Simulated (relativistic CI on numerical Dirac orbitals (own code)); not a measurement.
## Level scheme of Pa⁶⁴⁺

Calculated at this level of theory: Dirac-Coulomb-Breit CI, separate exchange-only KLI orbitals for each configuration, model QED (radiative potential, 1s self-energy scaled to tabulated hydrogen-like ionisation energies), unscaled Slater integrals (own radial code, finite nucleus).

Configuration list (outside the closed core [Ne]): 3s²3p⁶3d⁹, 3s²3p⁵3d¹⁰, 3s3p⁶3d¹⁰, 3s²3p⁶3d⁸4s, 3s²3p⁶3d⁸4p, 3s²3p⁴3d¹⁰4s, 3s²3p⁶3d⁸4d, 3s²3p⁵3d⁹4s, 3s²3p⁴3d¹⁰4p, 3s²3p⁶3d⁸4f, 3s²3p⁴3d¹⁰4d, 3s²3p⁵3d⁹4p, 3s3p⁵3d¹⁰4s, 3s²3p⁶3d⁷4s², 3s3p⁵3d¹⁰4p, 3s²3p⁵3d⁹4d. Levels of other configurations are missing.

The lowest level is 3s²3p⁶3d⁹ ²D5/2, with 100 % of that term; Hund's rules for 3s²3p⁶3d⁹ give ²D with J = 5/2, in agreement.

| No. | Configuration | Term | J | E (10³ cm⁻¹) | % | Next component (%) | jj configuration (%) |
| --- | --- | --- | --- | --- | --- | --- | --- |
| 1 | 3s²3p⁶3d⁹ | ²D | 5/2 | 0.0 | 100 |  | 3d5/2^5 (100) |
| 2 | 3s²3p⁶3d⁹ | ²D | 3/2 | 1452.8 | 100 |  | 3d3/2^3 3d5/2^6 (100) |
| 3 | 3s²3p⁵3d¹⁰ | ²P° | 3/2 | 5557.4 | 100 |  | 3p3/2^3 (100) |
| 4 | 3s²3p⁵3d¹⁰ | ²P° | 1/2 | 12653.4 | 100 |  | 3p1/2 3p3/2^4 (100) |
| 5 | 3s3p⁶3d¹⁰ | ²S | 1/2 | 15392.1 | 100 |  | 3s (100) |
| 6 | 3d⁸(3F)4s | ⁴F | 9/2 | 21618.9 | 84 | 16 ²G | 3d5/2^4 4s (100) |
| 7 | 3d⁸(3F)4s | ²F | 7/2 | 21652.6 | 61 | 22 ⁴F | 3d5/2^4 4s (100) |
| 8 | 3d⁸(1D)4s | ²D | 5/2 | 21725.4 | 48 | 44 ⁴P | 3d5/2^4 4s (100) |
| 9 | 3d⁸(1D)4s | ²D | 3/2 | 21742.8 | 49 | 35 ²P | 3d5/2^4 4s (100) |
| 10 | 3d⁸(1S)4s | ²S | 1/2 | 21952.9 | 54 | 31 ⁴P | 3d5/2^4 4s (99) |
| 11 | 3d⁸(3F)4p | ⁴D° | 7/2 | 22745.2 | 46 | 25 ²F° | 3d5/2^4 4p1/2 (100) |
| 12 | 3d⁸(3F)4p | ²G° | 9/2 | 22760.2 | 41 | 26 ⁴G° | 3d5/2^4 4p1/2 (100) |
| 13 | 3d⁸(1D)4p | ²P° | 3/2 | 22847.1 | 30 | 30 ²D° | 3d5/2^4 4p1/2 (100) |
| 14 | 3d⁸(1D)4p | ²F° | 5/2 | 22855.1 | 39 | 30 ²D° | 3d5/2^4 4p1/2 (100) |
| 15 | 3d⁸(3F)4s | ⁴F | 7/2 | 23066.2 | 75 | 24 ²F | 3d3/2^3 3d5/2^5 4s (100) |
| 16 | 3d⁸(1S)4p | ²P° | 1/2 | 23072.0 | 65 | 25 ⁴D° | 3d5/2^4 4p1/2 (99) |
| 17 | 3d⁸(3F)4s | ⁴F | 5/2 | 23075.9 | 63 | 36 ²F | 3d3/2^3 3d5/2^5 4s (100) |
| 18 | 3d⁸(3P)4s | ⁴P | 5/2 | 23170.3 | 49 | 23 ²F | 3d3/2^3 3d5/2^5 4s (100) |
| 19 | 3d⁸(3P)4s | ⁴P | 3/2 | 23179.5 | 29 | 26 ⁴F | 3d3/2^3 3d5/2^5 4s (100) |
| 20 | 3d⁸(1G)4s | ²G | 9/2 | 23217.0 | 84 | 16 ⁴F | 3d3/2^3 3d5/2^5 4s (100) |
| 21 | 3d⁸(1G)4s | ²G | 7/2 | 23226.0 | 83 | 14 ²F | 3d3/2^3 3d5/2^5 4s (100) |
| 22 | 3d⁸(3P)4s | ⁴P | 3/2 | 23229.3 | 62 | 34 ²P | 3d3/2^3 3d5/2^5 4s (100) |
| 23 | 3d⁸(3P)4s | ²P | 1/2 | 23251.5 | 67 | 33 ⁴P | 3d3/2^3 3d5/2^5 4s (100) |
| 24 | 3d⁸(3F)4p | ⁴G° | 7/2 | 24191.1 | 55 | 19 ²G° | 3d3/2^3 3d5/2^5 4p1/2 (100) |
| 25 | 3d⁸(3F)4p | ⁴F° | 5/2 | 24200.4 | 39 | 28 ⁴D° | 3d3/2^3 3d5/2^5 4p1/2 (100) |
| 26 | 3s²3p⁶3d⁸4p | ²D° | 3/2 | 24292.4 | 25 | 23 ⁴D° | 3d3/2^3 3d5/2^5 4p1/2 (100) |
| 27 | 3d⁸(3P)4p | ²D° | 5/2 | 24308.1 | 28 | 25 ²F° | 3d3/2^3 3d5/2^5 4p1/2 (100) |
| 28 | 3d⁸(1G)4p | ²H° | 9/2 | 24336.8 | 63 | 28 ²G° | 3d3/2^3 3d5/2^5 4p1/2 (100) |
| 29 | 3d⁸(3P)4p | ⁴P° | 1/2 | 24339.2 | 52 | 28 ⁴D° | 3d3/2^3 3d5/2^5 4p1/2 (100) |
| 30 | 3d⁸(1G)4p | ²F° | 7/2 | 24363.8 | 54 | 33 ²G° | 3d3/2^3 3d5/2^5 4p1/2 (100) |

Energies count from the lowest computed level; ° marks odd parity. Percentages are summed over parent terms; the parents shown are those of the largest component, closed shells are left out there. Filled j subshells are mostly left out of the jj labels.

The mean weight of the leading LS term, summed over parents, in these 30 levels is 62 %, and that of the leading jj configuration (from the same eigenvectors) 100 %, so jj coupling describes them better and the LS labels are nominal.

At this charge energies of transitions that change n are usually good to better than 1 %, and those within a shell (Δn = 0) to a few per cent.

LS names give the leading component of a level, which can be under half, so a name can repeat, a term be missing and a line seem to break the LS rules.

Cost: the run behind this took 0.9 s of wall time on one thread (processor not recorded).
